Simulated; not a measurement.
The numbers below are computed, except where a source is named.
Species: Hf. Configuration: [Xe] 4f14 5d2 6s2. Code: a radial shooting solver on a logarithmic mesh with Libxc functionals. Model: Dirac Kohn-Sham, PBE, spin-unpolarised, spherical densities, point nucleus; open shells fill j = l - 1/2 first.

Unscreened Slater integrals over Kohn-Sham orbitals (eV). Large and small components are both included. Empty in this configuration: 5d5/2.

F0(5d3/2,5d3/2): 10.196
F2(5d3/2,5d3/2): 4.9199
F0(5d3/2,6s1/2): 8.0352
G2(5d3/2,6s1/2): 2.6795
F0(5d3/2,4f7/2): 13.839
F2(5d3/2,4f7/2): 2.8504
G3(5d3/2,4f7/2): 1.0049
G5(5d3/2,4f7/2): 0.75820
F0(5d3/2,4f5/2): 13.860
F2(5d3/2,4f5/2): 2.7976
G1(5d3/2,4f5/2): 1.2076
G3(5d3/2,4f5/2): 0.96458
F0(5d3/2,5d5/2): 9.9200
F2(5d3/2,5d5/2): 4.7641
G2(5d3/2,5d5/2): 4.7593
G4(5d3/2,5d5/2): 3.0256
F0(6s1/2,6s1/2): 7.0926
F0(6s1/2,4f7/2): 9.3425
G3(6s1/2,4f7/2): 0.26187
F0(6s1/2,4f5/2): 9.3504
G3(6s1/2,4f5/2): 0.25445
F0(6s1/2,5d5/2): 7.9073
G2(6s1/2,5d5/2): 2.8013
F0(4f7/2,4f7/2): 37.136
F2(4f7/2,4f7/2): 17.560
F4(4f7/2,4f7/2): 11.001
F6(4f7/2,4f7/2): 7.9104
F0(4f7/2,4f5/2): 37.464
F2(4f7/2,4f5/2): 17.730
F4(4f7/2,4f5/2): 11.111
G2(4f7/2,4f5/2): 17.670
G4(4f7/2,4f5/2): 11.075
G6(4f7/2,4f5/2): 7.9647
F0(4f7/2,5d5/2): 13.215
F2(4f7/2,5d5/2): 2.5906
F4(4f7/2,5d5/2): 1.1759
G1(4f7/2,5d5/2): 1.1153
G3(4f7/2,5d5/2): 0.88713
G5(4f7/2,5d5/2): 0.67079
F0(4f5/2,4f5/2): 37.799
F2(4f5/2,4f5/2): 17.907
F4(4f5/2,4f5/2): 11.225
F0(4f5/2,5d5/2): 13.233
F2(4f5/2,5d5/2): 2.5410
F4(4f5/2,5d5/2): 1.1432
G1(4f5/2,5d5/2): 1.0540
G3(4f5/2,5d5/2): 0.84924
G5(4f5/2,5d5/2): 0.64455
F0(5d5/2,5d5/2): 9.6629
F2(5d5/2,5d5/2): 4.6294
F4(5d5/2,5d5/2): 2.9380

Run time: the calculation behind this took 0.28 s of wall time on one thread (processor not recorded).
